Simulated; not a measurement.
A further run on Cu(en)(CN)2 (C₄H₈CuN₄).

```yaml
crystal:
  periodic: [false, false, false]
  atoms:
    - {symbol: Cu, position_ang: [-0.957033, -0.954429, -0.025089]}
    - {symbol: N, position_ang: [1.180173, -0.756735, 0.070599]}
    - {symbol: C, position_ang: [1.609241, 0.607469, -0.267686]}
    - {symbol: C, position_ang: [0.604431, 1.599090, 0.326164]}
    - {symbol: N, position_ang: [-0.751656, 1.184753, -0.060196]}
    - {symbol: H, position_ang: [1.427588, -1.027822, 1.032932]}
    - {symbol: H, position_ang: [1.576510, -1.484345, -0.538442]}
    - {symbol: H, position_ang: [2.638282, 0.847246, 0.079132]}
    - {symbol: H, position_ang: [1.613373, 0.698845, -1.373948]}
    - {symbol: H, position_ang: [0.665457, 1.572663, 1.434199]}
    - {symbol: H, position_ang: [0.856759, 2.636347, 0.014116]}
    - {symbol: H, position_ang: [-0.995663, 1.457859, -1.022973]}
    - {symbol: H, position_ang: [-1.494319, 1.568289, 0.538986]}
    - {symbol: C, position_ang: [-2.869245, -0.699404, -0.201677]}
    - {symbol: N, position_ang: [-3.999309, -0.373915, -0.289647]}
    - {symbol: C, position_ang: [-0.711702, -2.871278, 0.107788]}
    - {symbol: N, position_ang: [-0.392917, -4.004641, 0.175752]}
basis:
  gaussian: {orbitals: def2-SVP}
magnetization: {spin_polarized: true, initial_magnetization: 1}
hamiltonian: {xc: {name: wPBEh}}
scf: {omitted_lower_state_checks: [starts]}
output: {forces: true}
```

```sh
$ dft run in.yaml --threads 4 --pin off --events-out ev --progress --plain --max-ram 6963MiB
```

It prints (some lines left out):

```
Functional definition: wPBEh
1920 factors; integrals over basis functions are off by at most 1.2e-3 eV
140 factors; integrals over basis functions are off by at most 2.0e-7 eV
mean field evaluation 1: about -54835.0937 eV, gradient 4.9e1 eV
mean field evaluation 2: about -54818.5779 eV, gradient 7.8e1 eV
mean field evaluation 4: about -54846.2044 eV, gradient 7.6e0 eV
mean field evaluation 8: about -54846.4467 eV, gradient 6.3e-1 eV
mean field evaluation 16: about -54847.0023 eV, gradient 6.7e-3 eV
mean field -54847.00230471 eV, -2015.5901580647 hartree, gradient 4.1e-5 eV, S^2 0.754454; 0 other end points of the search recorded, 0 dependent functions left out
reference -54847.00236214 eV, -2015.5901601754 hartree; 45, 44 occupied and 138, 139 virtual orbitals, 1920 factors
Total energy: -54847.00236214 eV, -2015.5901601754 hartree
Atom 0 at    -0.957033    -0.954429    -0.025089 Å, force     0.255181     0.260451     0.004819 eV/Å
Atom 1 at     1.180173    -0.756735     0.070599 Å, force     0.137239    -0.051019     0.061358 eV/Å
Atom 2 at     1.609241     0.607469    -0.267686 Å, force    -0.019239    -0.039793    -0.001296 eV/Å
Atom 3 at     0.604431     1.599090     0.326164 Å, force    -0.041377    -0.007654    -0.001510 eV/Å
Atom 4 at    -0.751656     1.184753    -0.060196 Å, force    -0.045883     0.136050    -0.062591 eV/Å
Atom 5 at     1.427588    -1.027822     1.032932 Å, force    -0.065326     0.110757    -0.361611 eV/Å
Atom 6 at     1.576510    -1.484345    -0.538442 Å, force    -0.124605     0.275901     0.220802 eV/Å
Atom 7 at     2.638282     0.847246     0.079132 Å, force    -0.264987    -0.078748    -0.079036 eV/Å
Atom 8 at     1.613373     0.698845    -1.373948 Å, force    -0.009177    -0.026744     0.266678 eV/Å
Atom 9 at     0.665457     1.572663     1.434199 Å, force    -0.017632    -0.000687    -0.267230 eV/Å
Atom 10 at     0.856759     2.636347     0.014116 Å, force    -0.083378    -0.268624     0.071902 eV/Å
Atom 11 at    -0.995663     1.457859    -1.022973 Å, force     0.102933    -0.076159     0.367990 eV/Å
Atom 12 at    -1.494319     1.568289     0.538986 Å, force     0.285604    -0.122869    -0.218526 eV/Å
Atom 13 at    -2.869245    -0.699404    -0.201677 Å, force    -1.768780     0.485449    -0.132563 eV/Å
Atom 14 at    -3.999309    -0.373915    -0.289647 Å, force     1.652746    -0.477888     0.124113 eV/Å
Atom 15 at    -0.711702    -2.871278     0.107788 Å, force     0.474563    -1.777708     0.102479 eV/Å
Atom 16 at    -0.392917    -4.004641     0.175752 Å, force    -0.467882     1.659284    -0.095778 eV/Å
Dipole moment:     1.958614     1.952073     0.050706 e Å
Checks for a lower state left out: starts
```

Hardware: 4 threads of Arm Neoverse V2 on a shared host. Wall time 11 s, peak host memory 1 GiB.
